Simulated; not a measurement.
A geometry optimisation was started from the structure below. H4S2Si2 (intended: SMILES [SiH2]1[SiH2]SS1), force-field geometry of the drawing; pre-relaxed with PBE0/def2-TZVP. The geometry shown is the pre-relaxed one.

```xyz
8

Si     1.1910    -0.0998    -0.0127
Si    -1.1106    -0.4360     0.0711
S     -1.3260     1.7006    -0.1639
S      0.7698     2.0068    -0.2403
H      1.9272    -0.6593    -1.1768
H      1.9751    -0.3912     1.2164
H     -1.7372    -1.1946    -1.0435
H     -1.6893    -0.9265     1.3497
```
Charge 0, spin multiplicity 1.

### Question
What does the optimisation end at, by frozen-core MP2/def2-TZVP, restricted as run?

### Answer
After 4 energy evaluations the energy has fallen by 0.08 kcal/mol and the intended bonds are there. The end point (C2v): first-order saddle, 79i cm⁻¹. The lowest imaginary mode moves mainly H8, H6, H7, H5, S3. The symmetry of the start probably held the run here.
Pushed off the saddle, the structure relaxes by a further 1.81 kcal/mol and now the bonds are those of the previous point (now against before: another conformation, Si–S–S–Si torsions 33° against 0°). The end point (C2): minimum.

Final geometry:
Distances (Å): Si1–Si2 2.320, Si1–S4 2.170, Si1–H5 1.479, Si1–H6 1.479, Si2–S3 2.170, Si2–H7 1.479, Si2–H8 1.479, S3–S4 2.123; angles (°): Si2–Si1–S4 83.1, Si2–Si1–H5 113.2, Si2–Si1–H6 124.2, S4–Si1–H5 111.9, S4–Si1–H6 111.5, H5–Si1–H6 110.0, Si1–Si2–S3 83.1, Si1–Si2–H7 124.2, Si1–Si2–H8 113.2, S3–Si2–H7 111.5, S3–Si2–H8 111.9, H7–Si2–H8 110.0, Si2–S3–S4 87.9, Si1–S4–S3 87.9.

Bonds are judged by distance (1.2 times the sum of covalent radii, 1.32 for bridging hydrogen, 1.5 where pieces are held stiffly; atoms across a flat four-ring of two O, N, S or halogen bridges, and doubly bridged s-block atoms, are not joined).
